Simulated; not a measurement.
Results of a calculation; reference values are marked as such.
Species: Tb V. Configuration: [Xe] 4f6 5f1 (not the ground configuration).

Level of theory: Dirac Kohn-Sham, Wu-Cohen GGA, spin-unpolarised, spherical densities, finite nucleus; open shells are shared between the two j in proportion to 2j + 1; Fermi nuclear charge, rms radius 5.06 fm (a radial shooting solver on a logarithmic mesh with Libxc functionals).

Energy parts (Ry):
part                       energy
total                 -23424.3836
kinetic                25616.4895
electron-nucleus      -57369.5399
Hartree                 8835.8148
exchange-correlation    -507.1481

Orbitals (lengths in bohr, moments of r in powers of bohr; <r^-3> diverges for s and p1/2; r(max) is where P^2 peaks):
orbital	occ.	eigenvalue (Ry)	<r^-3>	r(max)	<r^4>	<1/r>	small-component weight
1s1/2	2	-3811.444	-	0.01364	1.064e-06	73.08	5.87e-02
2s1/2	2	-635.7633	-	0.07769	0.0001677	17.47	1.30e-02
2p1/2	2	-604.5252	-	0.05859	0.0001034	17.45	1.31e-02
2p3/2	4	-549.6617	10440	0.06451	0.0001371	15.35	1.21e-02
3s1/2	2	-145.1423	-	0.2201	0.006475	6.374	4.14e-03
3p1/2	2	-131.5366	-	0.2073	0.005866	6.291	4.08e-03
3p3/2	4	-120.2170	2229	0.2198	0.007239	5.758	3.80e-03
3d3/2	4	-96.71872	375.6	0.1744	0.005203	5.637	3.68e-03
3d5/2	6	-94.25078	332.5	0.1779	0.005552	5.505	3.61e-03
4s1/2	2	-32.80170	-	0.5042	0.1559	2.679	1.33e-03
4p1/2	2	-27.45386	-	0.5076	0.1756	2.575	1.26e-03
4p3/2	4	-24.88945	506.4	0.5338	0.2156	2.394	1.16e-03
4d3/2	4	-16.05182	73.38	0.5390	0.2957	2.184	9.97e-04
4d5/2	6	-15.58148	64.09	0.5474	0.3154	2.140	9.71e-04
5s1/2	2	-7.50068	-	1.140	4.272	1.081	3.21e-04
5p1/2	2	-5.89594	-	1.222	6.191	0.9816	2.71e-04
5p3/2	4	-5.46887	84.19	1.288	7.594	0.9219	2.47e-04
4f5/2	2.57143	-5.00757	10.33	0.5335	1.015	1.696	6.41e-04
4f7/2	3.42857	-4.93554	9.992	0.5378	1.056	1.679	6.32e-04
5d3/2	0	-3.20827	8.462	1.565	20.79	0.7178	1.57e-04
5d5/2	0	-3.15462	7.396	1.589	22.04	0.7059	1.53e-04
6s1/2	0	-2.61274	-	2.554	94.57	0.4778	8.39e-05
5f5/2	0.428571	-1.40586	0.5274	2.911	234.0	0.3818	5.15e-05
5f7/2	0.571429	-1.40228	0.5190	2.928	237.3	0.3804	5.13e-05

The highest occupied level is 5f7/2 at -19.079 eV. The configuration is held as typed, so some empty levels lie below it. The electron density at the nucleus is 6.863e+05 e/bohr^3.

The run behind this took 0.17 s (wall time) on one thread (processor not recorded).
